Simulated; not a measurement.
Input:

Input:
```yaml
crystal:
  periodic: [false, false, false]
  atoms:
    - {symbol: F, position_ang: [-1.32388716, -0.37054190, 0.06138857]}
    - {symbol: Si, position_ang: [-0.01157226, 0.43205305, -0.00961660]}
    - {symbol: F, position_ang: [1.34188846, -0.30154062, -0.04642942]}
basis:
  gaussian:
    orbitals: def2-TZVPD
hamiltonian:
  xc: {name: r2SCAN0}
total_charge: 1
magnetization: {spin_polarized: true, initial_magnetization: 1}
output: {forces: true}
```

Question: Predict the final energy.

Answer: -488.84816 Eh (r2SCAN0/def2-TZVPD). The basis has 123 functions.
